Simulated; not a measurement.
Values are calculated unless marked as measured or tabulated.
Sr, 38 electrons, occupied as [Kr] 5s2.

Code: a radial shooting solver on a logarithmic mesh with Libxc functionals. Model: scalar-relativistic Kohn-Sham, PBE, spin-polarised, spherical densities, point nucleus.

Energy parts (Ry):
| part | energy |
|---|---|
| total | -6358.98578 |
| kinetic | 6521.05912 |
| electron-nucleus | -15314.35038 |
| Hartree | 2644.14530 |
| exchange-correlation | -209.83982 |

Orbitals (lengths in bohr, moments of r in powers of bohr; r(max) is where P^2 peaks):
orbital  occ.  eigenvalue (Ry)   r(max)       <r^4>
1s          2        -1171.379  0.02553  0.00001103
2s          2        -158.6121   0.1451    0.002122
2p          6        -140.9330   0.1161    0.001528
3s          2        -24.53235   0.4358      0.1212
3p          6        -18.82694   0.4308      0.1400
3d         10         -9.40894   0.3767      0.1873
4s          2         -3.00613    1.191       6.794
4p          6         -1.67740    1.327       13.31
5s          2         -0.25917    3.700       731.4

The highest occupied level is 5s at -3.526 eV. Summed over all electrons, <r^2> = 69.56 bohr^2, which gives a Langevin (diamagnetic) susceptibility term of -55.1 x 10^-6 cm^3/mol. For comparison, the ionisation energy in NIST's Atomic Spectra Database is 5.695 eV (measured). In exact Kohn-Sham theory the highest level is minus the ionisation energy, but local and semilocal functionals leave it too shallow, through self-interaction and a potential that decays too fast; potentials with the right tail come closer. The density falls to 0.001 e/bohr^3 at r = 5.26 bohr.

Time and hardware: the calculation behind this took 0.27 s (wall time) on one thread (processor not recorded).
